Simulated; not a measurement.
Results of a calculation; reference values are marked as such.
Excited configurations of Th: one electron is placed in a higher orbital outside [Rn] 6d1 7s2. The ground configuration is [Rn] 6d2 7s2. Code: a radial shooting solver on a logarithmic mesh with Libxc functionals. Model: scalar-relativistic Kohn-Sham, r2SCAN, spin-polarised, spherical densities, finite nucleus; open shells are filled with parallel spins first (spin-orbit coupling, left out, can overturn this in heavy ions); meta-GGA in the generalised Kohn-Sham scheme; Fermi nuclear charge, rms radius 5.7848 fm. Excitation = E - E(ground); binding = E(ion) - E, where the ion is the core of charge +1; n* = 1/sqrt(2 binding) in atomic units, and the quantum defect is n - n*.

outer orbital  excitation (eV)  binding (eV)     n*  quantum defect  eigenvalue (eV)
5f                       0.644         5.951  1.512           3.488           -1.312
7p                       2.528         4.067  1.829           5.171           -2.338
7d                       5.117         1.478  3.034           3.966           -0.704
7f                       5.972         0.623  4.672           2.328           -0.350

The Delta-SCF ionisation energy is 6.595 eV (NIST Atomic Spectra Database: 6.307 eV, measured). Self-interaction in the functional shifts the binding energies and quantum defects, so they are the method's values and not measured ones. Open shells are spherical and high-spin; term and fine-structure splittings are not resolved. Spin-orbit splitting is averaged out at the scalar-relativistic level.

Cost: 6 timed runs behind this needed 0.29 to 0.37 s of wall time each (median 0.29 s), on one thread (processor not recorded).
